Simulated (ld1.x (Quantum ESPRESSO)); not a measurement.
**Pseudopotential generation for potassium: RRKJ, PBEsol, fully relativistic.**

The input file (ld1.x (Quantum ESPRESSO) 7.5):

```
&input
   title='K', zed=19., rel=2, dft='PBESOL', iswitch=3,
   config='[Ar] 3d0 4s0 4p1', rel_dist='average',
   nld=5, rlderiv=4.55, eminld=-2.0, emaxld=5.0, deld=0.02
 /
 &inputp
   pseudotype=2, tm=.false., rho0=0.02, lloc=0,
   nlcc=.true., new_core_ps=.true.,
   file_pseudopw='K.UPF', file_wfcaegen='ae.wfc', file_wfcncgen='nc.wfc', file_beta='beta', file_chi='chi'
 /
3
4P  2  1   1.00   0.00  3.25  3.25  0.0
3D  3  2   0.00   0.00  4.20  4.20  0.0
4S  1  0   0.00   0.00  3.20  3.20  0.0
 &test
   configts(1)='3d0 4s0 4p1'
 /
```

Command:

```bash
ld1.x < K.in > K.out
```

The program printed (shortened: banner, matrices, multipoles, cross overlaps and the repeated all-electron block are left out):

```
[... start of the log left out ...]
     s(4P/4P) =  1.000000  <r> =   6.8462  <r2> =   53.6779  r(max) =   5.8595
     s(4P/4P) =  1.000000  <r> =   6.8694  <r2> =   54.0225  r(max) =   5.9332

     ------------------------ End of All-electron run ------------------------

     --------------------- Generating NC pseudopotential ---------------------

      Generating local pot.: lloc=0, matching radius rcloc =   3.2000

      Computing core charge for nlcc:

       r > 3.34 : true rho core
      Core charge pseudized with two Bessel functions
      Integrated core pseudo-charge :   2.10

     Fully relativistic calculation: |psi|^2

     Wfc 4P LC norm =  0.99999507 SC norm =  0.00000477 missing  0.00000016

     Wfc 4P LC norm =  0.99999510 SC norm =  0.00000351 missing  0.00000138

     Wfc 3D LC norm =  0.99999160 SC norm =  0.00000797 missing  0.00000043

     Wfc 3D LC norm =  0.99999168 SC norm =  0.00000666 missing  0.00000167
     Message from routine compute phi:
     negative determinant

      ld=   0.508348 f2ae -0.070517 faenor  0.047693
           1        1166        1165   100.03909112313582

 %%%%%%%%%%%%%%%%%%%%%%%%%%%%%%%%%%%%%%%%%%%%%%%%%%%%%%%%%%%%%%%%%%%%%%%%%%%%%%
     Error in routine compute_chi (1):
     n is too large
 %%%%%%%%%%%%%%%%%%%%%%%%%%%%%%%%%%%%%%%%%%%%%%%%%%%%%%%%%%%%%%%%%%%%%%%%%%%%%%

     stopping ...
```

The run stopped because the Bessel-function wave could not be built (negative determinant in compute_phi), and the routine for χ then failed on it.

The run took about 0.09 s on one core of a shared server CPU.
